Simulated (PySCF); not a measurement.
Match the calculated data to a structure.

All candidates are C3H10OSi3.

| technique | computed result |
| --- | --- |
| UV, strongest line | among the 8 lowest singlet transitions: S6 at 6.11 eV (203 nm, f = 0.091) [TDDFT B3LYP/def2-SVPD] |
| Polarisability | 120.2 au [B3LYP/def2-SVPD] |
| Dipole | 2.52 D [B3LYP/def2-SVPD] |
| Rotational structure | rotational constants A, B, C: 1.726, 1.622, 1.228 GHz [GFN2-xTB] |
| Triplet | lowest triplet excitation (Tamm–Dancoff): 3.80 eV [TDA B3LYP/def2-SVPD] |
| 13C NMR | chemical shifts (computed TMS as zero) by class: 213.7 (1 C), 48.3 (1 C), 13.3 (1 C) ppm [GIAO PBE0/pcSseg-1] |
| UV, first state | lowest singlet excitation: 4.28 eV (290 nm, f = 0.002) [TDDFT B3LYP/def2-SVPD] |
| NMR, other nuclei | isotropic shieldings of nuclei other than C and H, by class: -260 (1 O), 409 (1 Si), 424 (1 Si), 475 (1 Si) ppm [GIAO PBE0/pcSseg-1] |

Gas-phase values; electronic properties from PySCF, density fitting. Levels stand in brackets. The structure is a single GFN2-xTB conformer in the gas phase; no vibrational or solvent corrections. NMR values are class means; diastereotopic atoms form classes of their own.

Question: Which candidate is it?
A. `C=C1C[SiH2]O[SiH2][SiH2]1`
B. `O=C[C@@H]1C[SiH2][Si@H]1[SiH3]`
C. `CC1=CO[SiH2][Si@H]1[SiH3]`
D. `O=C[C@@H]1C[SiH2][SiH2][SiH2]1`
E. `C=C(C=O)[SiH]([SiH3])[SiH3]`

Answer: D. It is `O=C[C@@H]1C[SiH2][SiH2][SiH2]1`. Numbering: `[O:1]=[CH:2][C@@H:3]1[CH2:4][SiH2:5][SiH2:6][SiH2:7]1`. Its formula, C3H10OSi3, gives 2 degrees of unsaturation: 1 ring and 1 π bond in the structure found. 3 carbons fall into 3 classes; from least to most shielded: aldehyde carbon [C2] (213.7 ppm), ring sp3 carbon bound to silicon [C3] (48.3 ppm), ring sp3 carbon bound to silicon [C4] (13.3 ppm). The other shieldings belong to: -260 ppm, aldehyde oxygen [O1]; 409 ppm, SiH2 silicon [Si7]; 424 ppm, SiH2 silicon [Si5]; 475 ppm, SiH2 silicon [Si6]. S1 is mainly HOMO→LUMO (weight 0.91); the largest Löwdin shares of the orbital it empties are 0.39 on the aldehyde oxygen, 0.12 on an SiH2 silicon, 0.10 on the aldehyde carbon and 0.09 on an Si–H hydrogen, of the orbital it fills 0.34 on the aldehyde carbon, 0.26 on the aldehyde oxygen, 0.12 on an SiH2 silicon and 0.08 on an sp3 carbon bound to silicon. The optimised geometry has point group C1 and is an asymmetric top.

The others, at the same levels:
- `CC1=CO[SiH2][Si@H]1[SiH3]` fails: its computed 13C shifts are 161.1 (1 C), 109.5 (1 C), 17.8 (1 C) ppm, rotational constant A is 1.858 GHz (against 1.726 GHz) and smallest rotational constant is 0.804 GHz (against 1.228 GHz).
- `O=C[C@@H]1C[SiH2][Si@H]1[SiH3]` fails: its computed 13C shifts are 205.7 (1 C), 43.7 (1 C), 10.5 (1 C) ppm, static isotropic polarisability is 127.6 au (against 120.2 au) and rotational constant A is 1.522 GHz (against 1.726 GHz).
- `C=C(C=O)[SiH]([SiH3])[SiH3]` fails: its computed 13C shifts are 203.7 (1 C), 159.3 (1 C), 154.4 (1 C) ppm, rotational constant A is 1.308 GHz (against 1.726 GHz) and smallest rotational constant is 0.922 GHz (against 1.228 GHz).
- `C=C1C[SiH2]O[SiH2][SiH2]1` fails: its computed 13C shifts are 147.2 (1 C), 134.4 (1 C), 32.1 (1 C) ppm and smallest rotational constant is 0.926 GHz (against 1.228 GHz).

Each candidate is one conformer, not necessarily the lowest. Dipoles, sizes and rotational constants follow the conformer. The torsions of the flexible species, by atom-mapped SMILES:
- `[O:1]=[CH:2][C@@H:3]1[CH2:4][SiH2:5][Si@H:6]1[SiH3:7]`: O1–C2–C3–C4 -164°
- `[CH2:1]=[C:2]([CH:3]=[O:4])[SiH:5]([SiH3:6])[SiH3:7]`: C1–C2–C3–O4 180°, C1–C2–Si5–Si6 115°

The conformers of `O=C[C@@H]1C[SiH2][SiH2][SiH2]1` and `C=C1C[SiH2]O[SiH2][SiH2]1` aren't listed.

Timing: 9 timed runs behind this (inputs of 17 atoms) took 36 s to 2.2 min of wall time each (median 90 s), on one thread of various AMD EPYC, Arm Neoverse and Intel Xeon processors. Among them: PBE0/pcSseg-1 NMR shielding (5 runs), 36 s to 1.8 min each; TDDFT B3LYP/def2-SVPD (2 runs), 90 s each; TDDFT PBE0/def2-SVPD, 2.2 min. Each time covers all that its run computed. The hosts were shared, so the times are rough.
